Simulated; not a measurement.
`C=CB(F)F` + `C=N` → `C=NB(F)F` + ethylene at 400 K and 1 bar (ligand exchange at a B–C bond).

Calculated with an electronic-structure code (gas phase, PBE0-D4/def2-TZVP geometries, no zero-point term in ΔE). CCSD(T)/CBS adds triple-zeta CCSD(T) − MP2 to the extrapolated MP2 energy (def2 sets, frozen cores). This one scheme is used for every species. Each species was taken in one conformer, which may not be the lowest.

```tsv
species	CCSD(T)/CBS energy (Eh)	H − E (kJ/mol)	S (J/(mol·K))
`C=CB(F)F`	-302.40039	162.9	330.7
`C=N`	-94.52360	119.4	238.9
`C=NB(F)F`	-318.45710	131.3	328.6
`C=C`	-78.48111	149.4	232.7
```

H − E and S are ideal-gas, rigid-rotor, harmonic terms from PBE0-D4/def2-TZVP, for one conformer and one mirror image of each species. 1 Eh = 2625.50 kJ/mol, R = 8.31446 J/(mol·K).

Task: By hand: ΔE, ΔH, ΔS and ΔG.

Result: ΔE = (-318.45710) + (-78.48111) − (-302.40039) − (-94.52360) = -0.01422 Eh = -37.3 kJ/mol. Δ(H − E) = 131.3 + 149.4 − 162.9 − 119.4 = -1.6, so ΔH = -38.9 kJ/mol. ΔS = 328.6 + 232.7 − 330.7 − 238.9 = -8.3 J/(mol·K). ΔG = -38.9 − 400 × (-8.3)/1000 = -35.6 kJ/mol.

Task: By hand: the equilibrium constant, and the temperature at which ΔG would vanish if ΔH and ΔS stayed fixed.

Result: log₁₀ K = −ΔG/(RT ln 10) = 4.6. ΔG = 0 at ΔH/ΔS = 4687 K, far beyond where these terms or the molecules hold.

The number of gas molecules stays the same, so ΔS is small and ΔH decides. A doubt of 5 kJ/mol in ΔE shifts log₁₀ K by 0.7 here. Other conformers and mirror images would add mixing entropy, several J/(mol·K) or more a flexible species. These are equilibria of isolated gas molecules and say nothing of rates. Largest T1 diagnostic: 0.013 (customary marks: 0.02 for closed shells, 0.045 for open ones).

Wall times of runs on species here (5 to 8 atoms): PBE0-D4/def2-TZVP relaxation (4 runs), 2.9 to 28 s each; PBE0-D4/def2-TZVP vibrational analysis (4 runs), 11 s to 2.3 min each. They ran on 2 threads of AMD EPYC 7R13 or Arm Neoverse V2 (where recorded). Some hosts were shared, so the times are rough. The program was a development build.
